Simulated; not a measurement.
Results at the PBE0-D4/def2-TZVP geometry: HOMO energy (ωB97M-V/def2-TZVPP) -8.69 eV; LUMO energy (ωB97M-V/def2-TZVPP) -0.55 eV; HOMO–LUMO gap (PBE/def2-TZVPP) 1.77 eV.

Each molecule was computed in one conformer, which needn't be the lowest.

Which molecule gave them?
A. `C=C1SC1C`
B. `C[O][GeH]([F])[AlH2]`
C. `C=C(C)C=S`
D. `C#CCCS`

C. The others give `C#CCCS`: -9.09, 2.22, 5.10; `C[O][GeH]([F])[AlH2]`: -9.96, -0.77, 3.32; `C=C1SC1C`: -8.55, 1.97, 4.27.

Wall times of runs on species here: PBE0-D4/def2-TZVP vibrational analysis (4 runs), 2.1 to 2.4 min each. They ran on 4 threads of Intel Xeon 6975P-C (where recorded). Some shared hosts; development build.
